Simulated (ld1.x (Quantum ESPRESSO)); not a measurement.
# PBEsol RRKJ dataset for Ar (Z = 18), non-relativistic all-electron reference.

ld1.x (Quantum ESPRESSO) 7.5 input, shortened:

```
&input
   title='Ar', zed=18., rel=0, dft='PBESOL', iswitch=3,
   config='[Ne] 3s2 3p4.5'
 /
 &inputp
   pseudotype=2, tm=.false., rho0=0.001, lloc=-2, rcloc=0.65,
   nlcc=.true., new_core_ps=.true.
 /
2
3S  1  0   2.00   0.00  0.85  0.85  0.0
3P  2  1   4.50   0.00  1.00  1.00  0.0
 &test
   configts(1)='3s2 3p4.5'
 /
```

All-electron outer shells of the reference configuration (PBEsol, non-relativistic, ld1.x):

```
shell  level (eV)  outermost node (bohr)  outermost maximum (bohr)
   3s      -43.10                   0.52                      1.16
   3p      -28.56                   0.49                      1.25
```

Q: Does this generation succeed?

A: No. ld1.x (Quantum ESPRESSO) 7.5 stopped with "compute_chi: n is too large": the Bessel-function wave could not be built (negative determinant in compute_phi), and the routine for χ then failed on it.

Cost: the run behind this lasted 0.04 s of wall time on one thread (processor not recorded).
